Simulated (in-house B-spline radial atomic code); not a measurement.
Ru²⁶⁺. Computed with a B-spline radial atomic code. Model: all-electron spherical atom, spin shells full or empty, radial basis limit, no spin-orbit coupling: exact exchange with a local potential (Slater, KLI or optimised effective potential, whose far tail is KLI's), no correlation.

Exchange potential has not reached -1/r at the last radius.

The run also made RPA and GW results, which its time includes.

The Slater potential averages the orbital exchange potentials with the orbital densities as weights, KLI adds orbital constants, and the optimised effective potential minimises the exact-exchange energy among local potentials. So their energies lie above Hartree-Fock in the order OEP, KLI, Slater. All fall off as −1/r, unlike LDA and GGA exchange.

Command:
```bash
python run_gw.py task.json out
```
Settings (lengths in bohr, energies in hartree):
```
Z                      44
electrons              18
configuration          [Ne] 3s2 3p6
hamiltonian            nr
method                 slater
lmax                   9
spin_polarised         False
box_radius             3.38
intervals              65
```

Time taken, with all properties: 2.6 s on 1 thread of Arm Neoverse N1, with other jobs on the host.

Given: hamiltonian non-relativistic; mean-field start Slater potential.

Computed: energy above Hartree-Fock 109.94 millihartree; virial ratio -E/T less 1 -0.007735.

| radius (bohr) | r times exchange potential (hartree bohr) |
| --- | --- |
| 0.00114 | -0.052039 |
| 0.00137 | -0.06249 |
| 0.00164 | -0.074731 |
| 0.00197 | -0.089642 |
| 0.00237 | -0.10763 |
| 0.00284 | ? |
| 0.00342 | -0.15426 |
| 0.0041 | -0.18392 |
| 0.00493 | -0.21948 |
| 0.00592 | -0.26083 |
| 0.00712 | -0.30925 |
| 0.00855 | -0.36433 |
| 0.0103 | -0.42764 |
| 0.0123 | -0.49429 |
| 0.0148 | -0.569 |
| 0.0178 | -0.64638 |
| 0.0214 | -0.72258 |
| 0.0257 | -0.79192 |
| 0.0309 | -0.84818 |
| 0.0371 | -0.88365 |
| 0.0446 | -0.89857 |
| 0.0536 | -0.91268 |
| 0.0643 | -0.9614 |
| 0.0773 | -1.0604 |
| 0.0929 | -1.1881 |
| 0.112 | -1.3121 |
| 0.134 | -1.3945 |
| 0.161 | -1.4102 |
| 0.193 | -1.3213 |
| 0.232 | -1.2047 |
| 0.279 | -1.257 |
| 0.335 | ? |
| 0.403 | -1.4713 |
| 0.484 | -1.476 |
| 0.582 | -1.4223 |
| 0.699 | -1.3484 |
| 0.84 | -1.2786 |

Problem. What belongs in the row 0.00284?

Solution. r times exchange potential (hartree bohr): -0.12861.

Problem. What belongs in the row 0.335?

Solution. r times exchange potential (hartree bohr): -1.3868.

```tsv
occupied	level (hartree)	Hartree-Fock level (hartree)
1s	-835.76	-839.12
2s	-157.01	-157.79
2p	?	?
3s	-56.437	-56.568
3p	-53.596	-53.093
```

Problem. What belongs in the row 2p?

Solution. level (hartree): -149.32; Hartree-Fock level (hartree): -149.14.

```csv
empty,level (hartree)
3d,-49.094
4s,-28.845
4p,?
4d,-25.894
4f,-24.114
```

Problem. What belongs in the row 4p?

Solution. level (hartree): -27.673.

The highest level, 3p, differs from Hartree-Fock by -14 eV and the deepest, 1s, by +91.5 eV: the Slater potential lacks the response part and is deeper than the optimised one throughout, so the top level comes too deep.
